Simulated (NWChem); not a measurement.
Molecule: GaNH3Cl3; SMILES of its parts N.[Cl][Ga]([Cl])[Cl]

```xyz
8

Ga     0.0000     0.0000     0.0219
Cl    -2.0213     0.6681     0.4090
Cl     1.5893     1.4164     0.4090
Cl     0.4320    -2.0846     0.4090
N      0.0000     0.0000    -2.0482
H      0.1947    -0.9393    -2.4002
H      0.7161     0.6383    -2.4002
H     -0.9108     0.3010    -2.4002
```
Atoms are numbered in this order, from 1.

Results from NWChem. Coordinates come from a PBE0/def2-SVP optimisation. Level B3LYP/def2-SVP: single points from the atomic guess with DIIS by default; each run changes one setting, and all converged runs end within 0.3 mHa of each other. NWChem's automatic level shift, which a small gap switches on, acted in some of these runs.

**Question.** Which setting needs the most SCF iterations, or fails (level shift of 0.5 Ha throughout; defaults; core-Hamiltonian guess; occupation smearing of 0.005 Ha; no DIIS, 40 % damping; DIIS on 3 Fock matrices)?

**Answer.** core-Hamiltonian guess, with 32 against 8 for the defaults.
| setting | SCF iterations |
|---|---|
| defaults | 8 |
| level shift of 0.5 Ha throughout | 10 |
| occupation smearing of 0.005 Ha | 8 |
| DIIS on 3 Fock matrices | 8 |
| no DIIS, 40 % damping | 15 |
| core-Hamiltonian guess | 32 |
